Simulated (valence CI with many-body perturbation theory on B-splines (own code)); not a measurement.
Level structure of Cm46+

Computed by relativistic CI+MBPT: four valence electrons over a frozen Dirac-Fock core [Kr] 4d10, a basis of 7 s, 7 p, 7 d, 7 f, 4 g, 2 h functions for each j, with the one-electron correlation potential Σ1, the two-electron term Σ2, the three-electron term Σ3, Breit, model QED; selected CI, second order for the rest, scaled by the run's own slope (own B-spline code, finite nucleus).

No measured spectrum was set against this ion. As an estimate, large intervals hold to a few tenths of a per cent, small ones and those within an open d or f shell to about a per cent. Excitations out of the core, of the other parity, are not computed and may begin above about 264 eV (a cautious bound); beyond it only levels of the ground parity were kept, without lifetimes.

Levels 1 to 45 of 108, with energies above the lowest level, (4f5/2^4) J=4. "Leading %" is the weight of the configuration and term that name the level; weights of strongly mixed levels are sums over their largest components and can fall short. In the jj column 3d3/2^4 stands for four electrons in 3d with j = 3/2. Lifetimes count E1, E2, E3, M1 and M2 decay at the calculated energies, and are blank where another channel may lead or the interval is too uncertain; long ones can be off by a factor of two.

| No. | Configuration | Term | J | E (cm⁻¹) | Leading % | Second component | Lifetime | g | Leading jj |
| --- | --- | --- | --- | --- | --- | --- | --- | --- | --- |
| 1 | 4f⁴ | ⁵I | 4 | 0 | 43 | 38 % 4f⁴ ³H |  | 0.758 | 4f5/2^4 (93 %) |
| 2 | 4f⁴ | ³F | 2 | 48044 | 37 | 18 % 4f⁴ ³D | 27.9 s | 0.859 | 4f5/2^4 (98 %) |
| 3 | 4f⁴ | ⁵I | 5 | 116830 | 72 | 23 % 4f⁴ ³H | 16.4 μs | 0.936 | 4f5/2^3 4f7/2 (95 %) |
| 4 | 4f⁴ | ⁵I | 4 | 146300 | 33 | 21 % 4f⁴ ³G | 19.1 μs | 0.956 | 4f5/2^3 4f7/2 (91 %) |
| 5 | 4f⁴ | ³P | 0 | 146740 | 57 | 32 % 4f⁴ ⁵D | 163 ms |  | 4f5/2^4 (96 %) |
| 6 | 4f⁴ | ⁵F | 1 | 155880 | 61 | 33 % 4f⁴ ³D | 37.6 μs | 0.243 | 4f5/2^3 4f7/2 (98 %) |
| 7 | 4f⁴ | ³K | 6 | 157080 | 40 | 36 % 4f⁴ ⁵I | 606 μs | 0.972 | 4f5/2^3 4f7/2 (88 %) |
| 8 | 4f⁴ | ³K | 7 | 166650 | 36 | 35 % 4f⁴ ³L | 67.8 ms | 0.989 | 4f5/2^3 4f7/2 (94 %) |
| 9 | 4f⁴ | ³G | 3 | 169170 | 44 | 26 % 4f⁴ ⁵F | 46.4 μs | 0.966 | 4f5/2^3 4f7/2 (98 %) |
| 10 | 4f⁴ | ⁵G | 2 | 172320 | 41 | 15 % 4f⁴ ³D | 37.9 μs | 0.764 | 4f5/2^3 4f7/2 (98 %) |
| 11 | 4f⁴ | ³M | 8 | 172790 | 31 | 26 % 4f⁴ ¹L | 477 ms | 1.002 | 4f5/2^3 4f7/2 (96 %) |
| 12 | 4f⁴ | ⁵G | 3 | 178140 | 40 | 29 % 4f⁴ ³F | 15.6 μs | 1.053 | 4f5/2^3 4f7/2 (98 %) |
| 13 | 4f⁴ | ³P | 2 | 187730 | 30 | 23 % 4f⁴ ⁵S | 94.3 μs | 1.334 | 4f5/2^3 4f7/2 (94 %) |
| 14 | 4f⁴ | ³G | 5 | 206150 | 25 | 22 % 4f⁴ ³I | 118 μs | 1.061 | 4f5/2^3 4f7/2 (92 %) |
| 15 | 4f⁴ | ³F | 4 | 233430 | 26 | 20 % 4f⁴ ¹G | 147 μs | 1.131 | 4f5/2^3 4f7/2 (88 %) |
| 16 | 4f⁴ | ⁵D | 1 | 254680 | 64 | 36 % 4f⁴ ³P | 25.9 μs | 1.492 | 4f5/2^3 4f7/2 (96 %) |
| 17 | 4f⁴ | ⁵I | 6 | 261860 | 54 | 30 % 4f⁴ ³K | 8.64 μs | 1.000 | 4f5/2^2 4f7/2^2 (89 %) |
| 18 | 4f⁴ | ⁵G | 4 | 267970 | 26 | 17 % 4f⁴ ³H | 61.7 μs | 1.108 | 4f5/2^3 4f7/2 (76 %) |
| 19 | 4f⁴ | ³H | 6 | 278290 | 32 | 23 % 4f⁴ ³K | 131 μs | 1.064 | 4f5/2^3 4f7/2 (86 %) |
| 20 | 4f⁴ | ⁵I | 7 | 283120 | 51 | 36 % 4f⁴ ³L | 15.8 μs | 1.045 | 4f5/2^2 4f7/2^2 (89 %) |
| 21 | 4f⁴ | ⁵G | 5 | 289430 | 27 | 26 % 4f⁴ ³G | 75.0 μs | 1.152 | 4f5/2^3 4f7/2 (64 %) |
| 22 | 4f⁴ | ⁵D | 2 | 292580 | 38 | 14 % 4f⁴ ³F | 48.9 μs | 1.302 | 4f5/2^3 4f7/2 (62 %) |
| 23 | 4f⁴ | ³M | 8 | 294460 | 39 | 32 % 4f⁴ ⁵I | 18.4 μs | 1.063 | 4f5/2^2 4f7/2^2 (92 %) |
| 24 | 4f⁴ | ⁵D | 3 | 294730 | 28 | 22 % 4f⁴ ³F | 82.4 μs | 1.173 | 4f5/2^3 4f7/2 (70 %) |
| 25 | 4f⁴ | ³H | 4 | 301160 | 28 | 20 % 4f⁴ ⁵G | 7.66 μs | 0.997 | 4f5/2^2 4f7/2^2 (94 %) |
| 26 | 4f⁴ | ³I | 5 | 306710 | 20 | 16 % 4f⁴ ³G | 11.2 μs | 1.062 | 4f5/2^2 4f7/2^2 (87 %) |
| 27 | 4f⁴ | ⁵F | 2 | 308840 | 52 | 32 % 4f⁴ ¹D | 9.92 μs | 0.979 | 4f5/2^2 4f7/2^2 (95 %) |
| 28 | 4f⁴ | ³G | 3 | 311240 | 45 | 27 % 4f⁴ ⁵F | 11.1 μs | 0.957 | 4f5/2^2 4f7/2^2 (96 %) |
| 29 | 4f⁴ | ³P | 1 | 319960 | 62 | 24 % 4f⁴ ⁵F | 14.6 μs | 1.013 | 4f5/2^2 4f7/2^2 (97 %) |
| 30 | 4f⁴ | ⁵S | 2 | 325870 | 32 | 24 % 4f⁴ ¹D | 13.0 μs | 1.280 | 4f5/2^2 4f7/2^2 (82 %) |
| 31 | 4f⁴ | ³M | 9 | 326610 | 72 | 28 % 4f⁴ ³L | 22.8 μs | 1.033 | 4f5/2^2 4f7/2^2 (100 %) |
| 32 | 4f⁴ | ³L | 8 | 329470 | 62 | 33 % 4f⁴ ¹L | 43.5 μs | 1.009 | 4f5/2^2 4f7/2^2 (97 %) |
| 33 | 4f⁴ | ³F | 4 | 333000 | 45 | 16 % 4f⁴ ⁵F | 17.4 μs | 1.191 | 4f5/2^2 4f7/2^2 (94 %) |
| 34 | 4f⁴ | ³P | 0 | 337260 | 91 | 8 % 4f⁴ ⁵D | 42.5 μs |  | 4f5/2^2 4f7/2^2 (98 %) |
| 35 | 4f⁴ | ³H | 5 | 338710 | 44 | 21 % 4f⁴ ³I | 21.6 μs | 1.044 | 4f5/2^2 4f7/2^2 (89 %) |
| 36 | 4f⁴ | ³F | 2 | 341750 | 40 | 27 % 4f⁴ ⁵G | 9.93 μs | 0.736 | 4f5/2^2 4f7/2^2 (96 %) |
| 37 | 4f⁴ | ³I | 6 | 342060 | 53 | 29 % 4f⁴ ³H | 27.2 μs | 1.036 | 4f5/2^2 4f7/2^2 (96 %) |
| 38 | 4f⁴ | ³I | 7 | 352320 | 42 | 32 % 4f⁴ ¹K | 31.4 μs | 1.044 | 4f5/2^2 4f7/2^2 (95 %) |
| 39 | 4f⁴ | ³D | 3 | 353850 | 38 | 38 % 4f⁴ ³F | 26.2 μs | 1.116 | 4f5/2^2 4f7/2^2 (84 %) |
| 40 | 4f⁴ | ³H | 4 | 357550 | 24 | 22 % 4f⁴ ¹G | 11.3 μs | 1.024 | 4f5/2^2 4f7/2^2 (73 %) |
| 41 | 4f⁴ | ³H | 6 | 359070 | 35 | 32 % 4f⁴ ¹I | 28.0 μs | 1.059 | 4f5/2^2 4f7/2^2 (85 %) |
| 42 | 4f⁴ | ³M | 10 | 368390 | 50 | 50 % 4f⁴ ¹N | 1.55 ms | 1.044 | 4f5/2^2 4f7/2^2 (95 %) |
| 43 | 4f⁴ | ³H | 4 | 376800 | 39 | 26 % 4f⁴ ³F | 18.3 μs | 1.099 | 4f5/2^2 4f7/2^2 (97 %) |
| 44 | 4f⁴ | ³K | 6 | 381490 | 39 | 35 % 4f⁴ ⁵G | 22.9 μs | 1.081 | 4f5/2^2 4f7/2^2 (90 %) |
| 45 | 4f⁴ | ³I | 5 | 386820 | 31 | 25 % 4f⁴ ³H | 28.9 μs | 1.021 | 4f5/2^2 4f7/2^2 (79 %) |

Where two levels of one J and parity lie close, their mixing, g and order are uncertain.

The ionisation energy to 4f³ ⁴I°9/2 of the next ion comes out as 2345.5 eV (NIST: 2320 ± 120 eV (theoretical)). All 108 levels together are meant to be complete up to 2125300 cm⁻¹.

Time and hardware: the run behind this needed 2.6 min (wall time) on one thread of Intel Xeon at 2.3 GHz. The host was shared, so the time is rough.
